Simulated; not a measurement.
Consider the ligand exchange at the Si–C bond: `CC[SiH2]F` + `N[SiH2]S` → `N[SiH2]S[SiH2]F` + ethane.

Computed with an electronic-structure code on PBE0-D4/def2-TZVP structures; ΔE is electronic, products minus reactants. CCSD(T)/CBS is the MP2 limit (def2-TZVPP, def2-QZVPP) plus CCSD(T) − MP2 in def2-TZVPP, frozen cores. This one scheme is used for every species. DFT in def2-TZVPP. B3LYP here is the variant with VWN-RPA as its local correlation; programs differ in this. Each species was taken in one conformer, which may not be the lowest.

`CC[SiH2]F`:

```xyz
11

C     0.513   -0.391    1.266
C     0.287   -0.610   -0.229
Si   -0.635    0.772   -1.063
F    -2.078    0.938   -0.378
H    -0.435   -0.297    1.800
H     1.062   -1.223    1.713
H     1.086    0.520    1.454
H     1.245   -0.723   -0.752
H    -0.261   -1.543   -0.404
H     0.074    2.068   -0.902
H    -0.857    0.490   -2.505
```

`N[SiH2]S`:

```xyz
8

N    -0.026   -1.425   -0.124
Si    0.381    0.231   -0.125
S    -1.066    1.400    0.955
H     0.409   -2.055    0.528
H    -0.929   -1.754   -0.423
H     0.419    0.802   -1.495
H     1.724    0.312    0.501
H    -0.911    2.489    0.184
```

`N[SiH2]S[SiH2]F`:

Z-matrix (Å, degrees):
```
Si
S 1 2.166
N 1 1.706 2 117.0
H 1 1.480 2 103.0 3 -119.3
H 1 1.481 2 107.8 3 120.8
Si 2 2.107 1 97.8 3 -78.9
H 3 1.008 1 120.5 2 -65.8
H 3 1.008 1 119.8 2 79.2
F 6 1.598 2 111.7 1 -84.8
H 6 1.484 2 110.8 1 33.6
H 6 1.479 2 108.4 1 156.9
```

`CC`:

```xyz
8

C    -0.307   -0.278   -0.637
C     0.307    0.278    0.637
H    -0.069   -1.337   -0.765
H    -1.395   -0.185   -0.628
H     0.061    0.250   -1.520
H     0.069    1.337    0.765
H     1.395    0.185    0.628
H    -0.061   -0.250    1.520
```

Q: Is it downhill or uphill in electronic energy at CCSD(T)/CBS, and by how much? (Best estimate.)

A: Computed: Downhill: ΔE = -78.7 kJ/mol.

Q: What do these levels give: PBE-D4, B3LYP-D4, B2PLYP, MP2/def2-TZVPP, SCS-MP2/def2-TZVPP, SCS-MP2/def2-QZVPP? (An estimate is asked.)

A: the program gave: PBE-D4 -82.2, B3LYP-D4 -79.3, B2PLYP -77.6, MP2/def2-TZVPP -81.5, SCS-MP2/def2-TZVPP -78.2, SCS-MP2/def2-QZVPP -79.4 kJ/mol.

Largest T1 diagnostic among the species: 0.012.

The D4 term adds −4.3 kJ/mol with B3LYP and −2.5 kJ/mol with PBE0; it sums over pairs of atoms, weighted by their polarisabilities, and B3LYP, whose exchange is more repulsive, gets the larger term.

Wall times of runs on species here (8 to 11 atoms): PBE-D4/def2-TZVPP single point (4 runs), 0.75 to 4.2 s each on 2 to 4 threads; B3LYP-D4/def2-TZVPP single point (4 runs), 0.9 to 8 s each on 2 to 4 threads; PBE0-D4/def2-TZVP relaxation (4 runs), 2.7 to 63 s each on 2 to 4 threads, plus one NVIDIA H100 GPU for one of the runs; CCSD(T)/def2-QZVPP single point (2 runs), 43 s to 4.8 min each on 2 threads, plus one NVIDIA H100 GPU for one of the runs. They ran on AMD EPYC 7R13 or Arm Neoverse V1 (where recorded). Some hosts and some GPUs were shared with other jobs. The program was a development build.
